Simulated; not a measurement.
Reaction (redistribution): `[CH3][In]([NH2])[O][SiH3]` + `FC(F)[SiH3]` → `[CH3][In]([F])[O][SiH3]` + `NC(F)[SiH3]`

Isolated molecules relaxed with PBE0-D4/def2-TZVP; ΔE leaves out vibrations. CBS: MP2 limit from def2 TZ/QZ plus the TZ coupled-cluster correction, frozen cores. Functionals use def2-TZVPP. B3LYP here is the variant with VWN-RPA as its local correlation; programs differ in this. def2 core potentials past Kr. For In outer-core shells are correlated without core-valence functions, which leaves a few kJ/mol of doubt a bond. One conformer a species, not always the lowest.

Task: Is it downhill or uphill in electronic energy at CCSD(T)/CBS, and by how much? (Estimate.)

Result: the program gave: Downhill: ΔE = -78.1 kJ/mol.

Task: What do these levels give: r2SCAN-D4, B3LYP-D4, PBE-QIDH, BLYP, CAM-B3LYP, CCSD/def2-SVP? (Best estimate.)

Result: Computed: r2SCAN-D4 -80.6, B3LYP-D4 -80.6, PBE-QIDH -79.0, BLYP -82.6, CAM-B3LYP -80.7, CCSD/def2-SVP -87.8 kJ/mol.

Largest T1 diagnostic among the species: 0.015.

Leaving LDA and LC-ωPBE aside and taking each functional with its dispersion term where it has one, the values, not all of them listed here, spread over 6.0 kJ/mol, from B97M-V to ωB97M-V. LDA lies +7.1 kJ/mol from PBE without D4. At CCSD(T), def2-SVP lies −8.4 kJ/mol from the extrapolated value and def2-TZVPP +4.8 kJ/mol.

Wall times of runs on species here (8 to 13 atoms): LC-wPBE/def2-TZVPP single point (4 runs), 1.8 to 8 s each on 2 threads, plus one NVIDIA H100 GPU for one of the runs; PBE0-D4/def2-TZVP vibrational analysis (4 runs), 72 s to 3.1 min each on 2 threads, plus one NVIDIA H100 GPU for 2 of the runs. They ran on various AMD EPYC and Arm Neoverse processors (where recorded). Some hosts and some GPUs were shared, and the program was a development build.
